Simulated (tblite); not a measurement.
**Question.** What does the GFN2-xTB structure of `[H]/[C]=C(\C)OCC(F)=C(F)F` [radical] look like in three dimensions? (Doublet state.)

**Answer.** 
```xyz
16
C6H6F3O angstrom
C     -1.805   -1.436    0.063
C     -1.391   -0.209    0.176
C     -2.193    0.934    0.765
O     -0.146    0.233   -0.205
C      0.688   -0.759   -0.749
C      2.093   -0.242   -0.800
F      2.757   -0.481   -1.947
C      2.706    0.434    0.165
F      2.156    0.700    1.338
F      3.937    0.916    0.104
H     -2.683   -1.995    0.270
H     -3.195    0.608    1.022
H     -2.241    1.740    0.036
H     -1.682    1.295    1.654
H      0.616   -1.671   -0.132
H      0.376   -1.017   -1.771
```

Orientation and origin are arbitrary. Atoms count from 1 in this order. The C–F distances run from 1.323 Å (C8–F9, drawn single) to 1.346 Å (C6–F7, drawn single), a spread of 0.023 Å. O4 (oxygen bonded to 2 C) is bent (angle 114.7°). Of the pairs four or more bonds apart, C1···H15 is among the closest relative to their van der Waals radii: 2.44 Å, 84 % of the sum of Bondi's values. The C–O distances run from 1.375 Å (C2–O4, drawn single) to 1.406 Å (O4–C5, drawn single), a spread of 0.031 Å.

Bonds between heavy atoms (Å): C1=C2 1.300, C2–C3 1.516, C2–O4 1.375, O4–C5 1.406, C5–C6 1.498, C6–F7 1.346, C6=C8 1.328, C8–F9 1.323, C8–F10 1.324.

Structure optimised with GFN2-xTB, isolated species. This method treats the open shell by occupation alone, without spin polarisation.

Point group: C1 (no symmetry element, even within 0.4 Å). Its lowest GFN2-xTB frequency is 12 cm⁻¹, too small to tell a flat minimum from a shallow saddle. Torsions: C1–C2–O4–C5 0°, C2–O4–C5–C6 -166°, O4–C5–C6–F7 -135°. 3 starts were optimised and ended at 0.00, 1.38 and 5.12 kcal/mol (GFN2-xTB); the lowest of these is shown.

One conformer stands for the species.

All values are computed, not measured.

Wall-clock times with 16 atoms in the input: GFN2-xTB harmonic vibrations run, 0.54 s; GFN2-xTB geometry optimisation, 1.3 s. They ran on one thread of Arm Neoverse V1. Each time covers all that its run computed. The hosts were shared with other jobs, which can slow a run.
